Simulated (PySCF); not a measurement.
Highest harmonic wavenumber (cm⁻¹) of eight silicon and germanium compounds: PBE-D3(BJ) beside PBE0-D3(BJ), computed with PySCF for isolated molecules in the bases named; differences from unrounded values. The eight are the first of their class met in an unordered collection, after screening for sound electronic states; none was chosen by its value. Each level has its own optimised geometry.

| molecule | basis | PBE0-D3(BJ) |
|---|---|---|
| C₂H₆ClFOSi, SMILES F[Si@@H]([C@H](C)O)Cl | def2-SVP | 3858 |
| CH₆Cl₂OSi₂, SMILES Cl[Si](Cl)([SiH2]O)C | def2-SVP | 3892 |
| Si(H)2(OH)(SMe) (CH₆OSSi), SMILES CS[SiH2]O | def2-SVP | 3938 |
| C3H8O2Si, SMILES C(=C)[Si@H](OC)O | def2-SVP | 3923 |
| Si(H)2(Br)(OEt) (C2H7BrOSi), SMILES CCO[SiH2]Br | def2-SVP | 3169 |
| C4H10Si, SMILES C[SiH2]C(=C)C | def2-SVP | 3233 |
| C3H7ClSi, SMILES C[SiH2]/C=C/Cl | def2-SVP | 3212 |
| F₃H₃O₃Si₂, SMILES O[Si]([Si](F)(F)F)(O)O | def2-SVP | 3936 |

Estimate the PBE-D3(BJ) values and say how PBE-D3(BJ) differs from PBE0-D3(BJ) over the set. (An estimate is asked for; the answer gives what the named calculation found.)


```tsv
molecule	PBE-D3(BJ)	difference
C₂H₆ClFOSi, SMILES F[Si@@H]([C@H](C)O)Cl	3675	-183
CH₆Cl₂OSi₂, SMILES Cl[Si](Cl)([SiH2]O)C	3703	-189
Si(H)2(OH)(SMe) (CH₆OSSi), SMILES CS[SiH2]O	3765	-173
C3H8O2Si, SMILES C(=C)[Si@H](OC)O	3751	-172
Si(H)2(Br)(OEt) (C2H7BrOSi), SMILES CCO[SiH2]Br	3078	-91
C4H10Si, SMILES C[SiH2]C(=C)C	3139	-94
C3H7ClSi, SMILES C[SiH2]/C=C/Cl	3116	-96
F₃H₃O₃Si₂, SMILES O[Si]([Si](F)(F)F)(O)O	3763	-173
```
PBE-D3(BJ) lies below PBE0-D3(BJ) in 8 and above it in 0 of the eight; the mean signed difference is -146 and the largest -189 cm⁻¹.
